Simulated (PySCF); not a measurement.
**How the electrostatic solvation energy scales with the dielectric constant**

System: H5O4Si, charge +1, singlet, geometry from GFN2-xTB. Level: M062X/6-31G (PySCF). Sums are taken with unrounded values, so a last digit can differ.

IEF-PCM at a fixed geometry gives E(solvent) - E(gas) = -71.21 kcal/mol in methanol (ε = 32.613). Other solvents: 2-propanol (ε = 19.264), n-hexane (ε = 1.8819).

Estimate the other solvents by scaling with f(ε) = 1 - 1/ε (Born, for a charge).

f = 0.9693 for methanol; each estimate is -71.21 × f(ε)/0.9693.
| solvent | f(ε) | estimate (kcal/mol) | IEF-PCM run (kcal/mol) |
|---|---|---|---|
| 2-propanol | 0.9481 | -69.64 | -69.47 |
| n-hexane | 0.4686 | -34.42 | -32.83 |
A sphere with this energy has the Born radius q²f/(2|ΔE|) = 2.26 Å. Cavity and dispersion terms are in neither column.
